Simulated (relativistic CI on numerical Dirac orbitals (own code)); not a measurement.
# What each ingredient does to the levels of Lv CVII

Base calculation: Dirac-Coulomb-Breit CI, KLI orbitals optimised for each configuration, model QED (radiative potential, 1s self-energy scaled to tabulated hydrogen-like ionisation energies up to Z = 110 and extrapolated), unscaled Slater integrals.

CI space (outside the closed core 1s2): 2s2.2p6, 2s2.2p5.3s, 2s2.2p5.3p, 2s2.2p5.3d, 2s.2p6.3s, 2s2.2p5.4s, 2s2.2p5.4p, 2s2.2p4.3s2, 2s.2p6.3p, 2s2.2p5.4d, 2s2.2p5.4f, 2s2.2p4.3s.3p, 2s.2p6.3d, 2s2.2p4.3s.3d, 2s2.2p4.3p2, 2s2.2p4.3p.3d. Levels of other configurations are missing.

The lowest level and the first level of each name with at least 55 % of one term (blank where a level has no safe partner in the second run):

| Level | Base (eV) | Shift (eV) |
| --- | --- | --- |
| 2s2.2p6 1S_0 | 0.0 | 0.0 |
| 2s2.2p5.3s 3P°_2 | 19214.5 | +69.5 |
| 2s2.2p5.3s 1P°_1 | 19233.0 | +68.0 |
| 2s2.2p5.3p 3D_3 | 23321.7 | +83.8 |
| 2s2.2p5.3p 1P_1 | 23324.8 | +80.6 |
| 2s2.2p5.3p 3P_2 | 23349.6 | +75.5 |
| 2s2.2p5.3p 1S_0 | 23463.8 | +67.1 |
| 2s2.2p5.3d 3P°_0 | 23608.0 | +65.8 |
| 2s2.2p5.3d 3P°_1 | 23620.6 | +80.4 |
| 2s2.2p5.3d 3F°_4 | 24281.3 | +100.7 |
| 2s2.2p5.3d 3D°_3 | 24314.8 | +92.4 |
| 2s2.2p5.3d 1P°_1 | 24358.5 | +97.1 |
| 2s2.2p5.4s 3P°_2 | 29942.4 | +89.2 |
| 2s2.2p5.4s 1P°_1 | 29948.4 | +88.4 |

At this charge energies of transitions that change n are usually good to better than 1 %, and those within a shell (Δn = 0) to a few per cent.

One thing was changed in a second run, which moved the levels as shown. Which?
A. one mean potential for all configurations
B. QED terms removed
C. P86 correlation estimate
D. configuration mixing switched off
E. Breit term removed

E. Breit term removed. The Breit term mainly narrows fine-structure intervals, so removing it widens them.

LS names give the leading component of a level, which can be under half, so a name can repeat, a term be missing and a line seem to break the LS rules.

Of two timed runs behind this, the shorter took 0.34 s of wall time and the longer 0.86 s, on one thread (processor not recorded).
